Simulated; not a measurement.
Results of a calculation; reference values are marked as such.
The samarium ion Sm5+, configuration [Xe] 4f2 5f1 (not the ground configuration).

Level of theory: Dirac Kohn-Sham, BLYP, spin-unpolarised, spherical densities, point nucleus; open shells are shared between the two j in proportion to 2j + 1 (a radial shooting solver on a logarithmic mesh with Libxc functionals).

Energy parts (hartree):
part                       energy
total                 -10428.0672
kinetic                11310.9648
electron-nucleus      -25370.0806
Hartree                 3864.6941
exchange-correlation    -233.6454

Orbitals (lengths in bohr, moments of r in powers of bohr; r(90%) holds 90 % of the orbital's charge):
1s1/2: occ. 2; eigenvalue (hartree) -1717.227; <1/r> 68.84; r(90%) 0.0411; <r^2> 0.0007047
2s1/2: occ. 2; eigenvalue (hartree) -283.3152; <1/r> 16.35; r(90%) 0.150; <r^2> 0.01105
2p1/2: occ. 2; eigenvalue (hartree) -268.6935; <1/r> 16.33; r(90%) 0.133; <r^2> 0.008051
2p3/2: occ. 4; eigenvalue (hartree) -246.5403; <1/r> 14.56; r(90%) 0.142; <r^2> 0.009294
3s1/2: occ. 2; eigenvalue (hartree) -64.85001; <1/r> 5.943; r(90%) 0.374; <r^2> 0.07420
3p1/2: occ. 2; eigenvalue (hartree) -58.56363; <1/r> 5.857; r(90%) 0.367; <r^2> 0.06938
3p3/2: occ. 4; eigenvalue (hartree) -54.08107; <1/r> 5.410; r(90%) 0.385; <r^2> 0.07658
3d3/2: occ. 4; eigenvalue (hartree) -43.17697; <1/r> 5.283; r(90%) 0.357; <r^2> 0.06163
3d5/2: occ. 6; eigenvalue (hartree) -42.20473; <1/r> 5.171; r(90%) 0.363; <r^2> 0.06365
4s1/2: occ. 2; eigenvalue (hartree) -15.54070; <1/r> 2.504; r(90%) 0.823; <r^2> 0.3713
4p1/2: occ. 2; eigenvalue (hartree) -13.11682; <1/r> 2.403; r(90%) 0.851; <r^2> 0.3903
4p3/2: occ. 4; eigenvalue (hartree) -12.10005; <1/r> 2.255; r(90%) 0.890; <r^2> 0.4273
4d3/2: occ. 4; eigenvalue (hartree) -8.09529; <1/r> 2.053; r(90%) 0.966; <r^2> 0.4832
4d5/2: occ. 6; eigenvalue (hartree) -7.90843; <1/r> 2.017; r(90%) 0.979; <r^2> 0.4969
4f5/2: occ. 0.857143; eigenvalue (hartree) -3.18058; <1/r> 1.618; r(90%) 1.24; <r^2> 0.7094
4f7/2: occ. 1.14286; eigenvalue (hartree) -3.15223; <1/r> 1.606; r(90%) 1.24; <r^2> 0.7192
5s1/2: occ. 2; eigenvalue (hartree) -4.11149; <1/r> 1.053; r(90%) 1.82; <r^2> 1.832
5p1/2: occ. 2; eigenvalue (hartree) -3.35265; <1/r> 0.9648; r(90%) 1.98; <r^2> 2.145
5p3/2: occ. 4; eigenvalue (hartree) -3.16103; <1/r> 0.9149; r(90%) 2.06; <r^2> 2.339
5d3/2: occ. 0; eigenvalue (hartree) -2.05136; <1/r> 0.7392; r(90%) 2.56; <r^2> 3.496
5d5/2: occ. 0; eigenvalue (hartree) -2.02445; <1/r> 0.7290; r(90%) 2.59; <r^2> 3.581
5f5/2: occ. 0.428571; eigenvalue (hartree) -1.05195; <1/r> 0.4624; r(90%) 4.07; <r^2> 8.671
5f7/2: occ. 0.571429; eigenvalue (hartree) -1.04941; <1/r> 0.4609; r(90%) 4.08; <r^2> 8.728
6s1/2: occ. 0; eigenvalue (hartree) -1.63009; <1/r> 0.4961; r(90%) 3.69; <r^2> 7.754
6p1/2: occ. 0; eigenvalue (hartree) -1.38995; <1/r> 0.4507; r(90%) 4.07; <r^2> 9.391
6p3/2: occ. 0; eigenvalue (hartree) -1.34149; <1/r> 0.4345; r(90%) 4.20; <r^2> 10.03
6f5/2: occ. 0; eigenvalue (hartree) -0.62189; <1/r> 0.2684; r(90%) 7.35; <r^2> 30.21
6f7/2: occ. 0; eigenvalue (hartree) -0.62071; <1/r> 0.2679; r(90%) 7.37; <r^2> 30.34

The highest occupied level is 5f7/2 at -28.556 eV. The configuration is held as typed, so some empty levels lie below it. Summed over all electrons, <r^2> = 36.89 bohr^2, which gives a Langevin (diamagnetic) susceptibility term of -29.2 x 10^-6 cm^3/mol. The density falls to 0.001 e/bohr^3 at r = 3.85 bohr.

Timing: the calculation behind this took 0.22 s (wall time) on one thread (processor not recorded).
